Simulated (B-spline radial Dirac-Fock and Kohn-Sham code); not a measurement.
**Photoemission from No²⁺ at 12000 eV, detector at θ = 45°, φ = 0°**

System: No²⁺, 1s2 2s2 2p6 3s2 3p6 3d10 4s2 4p6 4d10 4f14 5s2 5p6 5d10 5f14 6s2 6p6. Level of theory: Dirac-Hartree-Slater photoionisation with a Latter tail; cross sections with all multipoles, angular parameters from the dipole term and its interference with E2; a radial finite-basis atomic code. Thresholds are orbital energies of the model. For linearly polarised light dσ/dΩ = σ/(4π) [1 + β P₂(cos θ) + (δ + γ cos²θ) sin θ cos φ], with θ from the polarisation vector and φ the angle between the beam and the projection of the electron momentum on the plane normal to the polarisation. The dipole factor is 1 + βP₂ and the non-dipole term is the rest of the bracket. Open shells are filled statistically over j.

```
subshell  threshold (eV)  σ (kb)     β      γ       δ  dipole factor  non-dipole term  dσ/dΩ (kb/sr)
      3s          7666.4    4.16  1.64   0.85  -0.010          1.409           +0.293          0.563
   3p1/2          7257.7    6.42  1.53   0.08  -0.007          1.381           +0.023          0.718
   3p3/2          5705.2    12.9  1.61  -0.05   0.035          1.403           +0.007           1.45
   3d3/2          5052.9    10.6  1.33   0.74   0.161          1.332           +0.376           1.44
   3d5/2          4758.2    13.0  1.25   0.96   0.153          1.313           +0.449           1.83
      4s          2086.4    1.38  1.69   0.11  -0.013          1.424           +0.031          0.160
   4p1/2          1891.8    1.88  1.67   0.10  -0.014          1.418           +0.025          0.216
   4p3/2          1464.3    3.46  1.75   0.19   0.036          1.437           +0.093          0.422
   4d3/2          1154.7    2.41  1.43   1.12   0.130          1.358           +0.487          0.354
   4d5/2          1079.3    2.97  1.25   1.24   0.139          1.314           +0.536          0.438
   4f5/2           669.9   0.505  0.87   1.74   0.389          1.218           +0.890         0.0847
   4f7/2           648.5   0.594  0.82   1.74   0.406          1.205           +0.903         0.0997
      5s           498.3   0.408  1.71   0.01  -0.014          1.427           -0.005         0.0461
   5p1/2           415.9   0.516  1.69   0.15  -0.015          1.423           +0.044         0.0602
   5p3/2           302.6   0.903  1.77   0.26   0.035          1.443           +0.118          0.112
   5d3/2           181.0   0.530  1.45   1.19   0.123          1.361           +0.508         0.0789
   5d5/2           164.3   0.643  1.25   1.29   0.136          1.312           +0.552         0.0954
   5f5/2           29.18  0.0696  0.86   1.74   0.382          1.215           +0.885         0.0116
   5f7/2           26.62  0.0790  0.81   1.74   0.399          1.202           +0.899         0.0132
      6s           84.68  0.0828  1.71  -0.01  -0.014          1.427           -0.013        0.00933
   6p1/2           59.52  0.0875  1.70   0.17  -0.015          1.424           +0.049         0.0103
   6p3/2           41.88   0.128  1.78   0.28   0.035          1.444           +0.123         0.0159
```

Values without a named source are computed, but for edge energies of neutral atoms, which are taken from tables.
